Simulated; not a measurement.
Input (B3LYP-D3(BJ)/def2-TZVP):

Input:
```yaml
crystal:
  periodic: [false, false, false]
  atoms:
    - {symbol: Si, position_ang: [-0.00199068, 0.01377828, 0.86224243]}
    - {symbol: Cl, position_ang: [1.04972024, 1.19418930, -0.44560419]}
    - {symbol: Cl, position_ang: [-1.00804765, -1.21509337, -0.43732480]}
basis:
  gaussian:
    orbitals: def2-TZVP
hamiltonian:
  xc: b3lyp
  dispersion: d3bj
relax: {f_tol: 0.002, max_steps: 150}
```

Output:

```
WARN dft: RAYON_NUM_THREADS=1 ignored (pool sized by the plan → 1); use --threads N
Functional definition: B3LYP
integrals: 0.04 GiB planned
787 factors; their error is unknown
mean field: 0.34 GiB planned
mean field evaluation 1: about -32926.2106 eV, gradient 1.7e1 eV
mean field evaluation 2: about -32925.9951 eV, gradient 2.0e1 eV
mean field evaluation 4: about -32926.8848 eV, gradient 8.5e-1 eV
mean field evaluation 8: about -32926.9714 eV, gradient 1.0e-1 eV
mean field -32926.97136026 eV, -1210.0438787866 hartree, gradient 2.4e-5 eV, S^2 0.000000; 0 other end points of the search recorded, 0 dependent functions left out
the calculation of the forces begins
reference -32926.97157781 eV, -1210.0438867817 hartree; 24, 24 occupied and 87, 87 virtual orbitals, 787 factors
relax step   1: F+E_penalty+E_count = -32927.15552815 eV  Δ(F+E_penalty+E_count) = +0.000e0 eV  max|allowed force component| = 8.358e-1 eV/Å  Δτ_max = 0.0000 Å  (26 SCF iters, accepted)
these checks for a lower state are left out or cut short: starts, cluster_reference, orbital_swaps, neighbouring_geometries, increment
integrals: 0.04 GiB planned
787 factors; their error is unknown
mean field: 0.34 GiB planned
mean field evaluation 16: about -32926.8997 eV, gradient 2.6e0 eV
mean field -32927.00269171 eV, -1210.0450301962 hartree, gradient 7.8e-5 eV, S^2 0.000000; 0 other end points of the search recorded, 0 dependent functions left out
the calculation of the forces begins
reference -32927.00291086 eV, -1210.0450382498 hartree; 24, 24 occupied and 87, 87 virtual orbitals, 787 factors
relax step   2: F+E_penalty+E_count = -32927.18402307 eV  Δ(F+E_penalty+E_count) = -2.849e-2 eV  max|allowed force component| = 1.399e-1 eV/Å  Δτ_max = 0.0533 Å  (25 SCF iters, accepted)
these checks for a lower state are left out or cut short: starts, cluster_reference, orbital_swaps, neighbouring_geometries, increment
integrals: 0.04 GiB planned
787 factors; their error is unknown
mean field: 0.34 GiB planned
mean field -32927.00384165 eV, -1210.0450724557 hartree, gradient 6.8e-5 eV, S^2 0.000000; 0 other end points of the search recorded, 0 dependent functions left out
the calculation of the forces begins
reference -32927.00406069 eV, -1210.0450805056 hartree; 24, 24 occupied and 87, 87 virtual orbitals, 787 factors
relax step   3: F+E_penalty+E_count = -32927.18588230 eV  Δ(F+E_penalty+E_count) = -1.859e-3 eV  max|allowed force component| = 5.194e-3 eV/Å  Δτ_max = 0.0159 Å  (27 SCF iters, accepted)
these checks for a lower state are left out or cut short: starts, cluster_reference, orbital_swaps, neighbouring_geometries, increment
integrals: 0.04 GiB planned
787 factors; their error is unknown
mean field: 0.34 GiB planned
mean field evaluation 32: about -32927.0038 eV, gradient 1.6e-5 eV
mean field -32927.00384105 eV, -1210.0450724338 hartree, gradient 1.6e-5 eV, S^2 0.000000; 0 other end points of the search recorded, 0 dependent functions left out
the calculation of the forces begins
reference -32927.00406009 eV, -1210.0450804835 hartree; 24, 24 occupied and 87, 87 virtual orbitals, 787 factors
relax step   4: F+E_penalty+E_count = -32927.18588320 eV  Δ(F+E_penalty+E_count) = -8.950e-7 eV  max|allowed force component| = 4.489e-4 eV/Å  Δτ_max = 0.0002 Å  (19 SCF iters, accepted)
integrals: 0.04 GiB planned
787 factors; their error is unknown
mean field: 0.34 GiB planned
mean field -32927.00384105 eV, -1210.0450724338 hartree, gradient 1.6e-5 eV, S^2 0.000000; 1 other end points of the search recorded, 0 dependent functions left out
the calculation of the forces begins
reference -32927.00406009 eV, -1210.0450804835 hartree; 24, 24 occupied and 87, 87 virtual orbitals, 787 factors
Total energy: -32927.18610224 eV, -1210.0517704091 hartree
Atom 0 at    -0.002273     0.013924     0.874433 Å, force     0.000010    -0.000006    -0.000449 eV/Å
Atom 1 at     1.075247     1.223837    -0.451845 Å, force    -0.000220    -0.000249     0.000227 eV/Å
Atom 2 at    -1.033292    -1.244887    -0.443274 Å, force     0.000210     0.000255     0.000222 eV/Å
Dipole moment:    -0.003859     0.004058     0.219424 e Å
```
